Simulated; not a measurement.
CH₆AlAsCl₂ (`[CH3][Al-]([Cl])([Cl])[AsH3+]`). The species carries charge 0 and has multiplicity 1.

| atom | x (Å) | y (Å) | z (Å) |
| --- | --- | --- | --- |
| C1 | 1.113 | -0.676 | 1.383 |
| Al2 | 0.983 | 0.450 | -0.192 |
| Cl3 | 0.959 | 2.560 | 0.048 |
| Cl4 | 1.832 | -0.227 | -2.018 |
| As5 | -1.559 | 0.194 | -0.922 |
| H6 | 0.444 | -0.338 | 2.179 |
| H7 | 0.880 | -1.720 | 1.156 |
| H8 | 2.132 | -0.649 | 1.782 |
| H9 | -2.512 | -0.672 | -0.137 |
| H10 | -2.413 | 1.432 | -0.989 |
| H11 | -1.860 | -0.355 | -2.291 |

List the harmonic frequencies (cm⁻¹, unscaled) at PBE0-D4/def2-TZVP. (Best estimate.)

The calculation gave: 83i, 75, 79, 106, 127, 144, 146, 228, 311, 320, 407, 531, 661, 681, 699, 893, 1005, 1008, 1222, 1441, 1443, 2285, 2307, 2314, 3040, 3121, 3128.

Is this a minimum?

No: 1 imaginary mode, so it is a saddle point.

Wall times of runs on this molecule (11 atoms): PBE0-D4/def2-TZVP relaxation, 35 s; PBE0-D4/def2-TZVP vibrational analysis, 4.9 min. They ran on 4 threads of Arm Neoverse V2. The hosts were shared with other jobs. The program was a development build.
